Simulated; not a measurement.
Task: Spin polarisation of the 6d4 shell in neutral seaborgium. Start: [Rn] 5f14 6d(up 2, down 2) 7s2; electrons of 6d are moved from spin down to spin up, other shells keep equal spins. All-electron calculation, scalar-relativistic Kohn-Sham, SCAN, spin-polarised, spherical densities, finite nucleus; meta-GGA in the generalised Kohn-Sham scheme; Fermi nuclear charge, rms radius of each element as measured or else 0.836 A^(1/3) + 0.57 fm. Program: a radial shooting solver on a logarithmic mesh with Libxc functionals. Estimate the energy gained and the exchange splitting at a moment of 3 Bohr magnetons.

Result: At moment 3 the spin-polarisation energy is -1.155 eV and the 6d exchange splitting 1.560 eV, that is 0.520 eV per Bohr magneton; E = -I m^2/4 would give I = 0.513 eV.

Time and hardware: of two timed runs behind this, the shorter took 0.42 s of wall time and the longer 0.77 s, on one thread (processor not recorded).
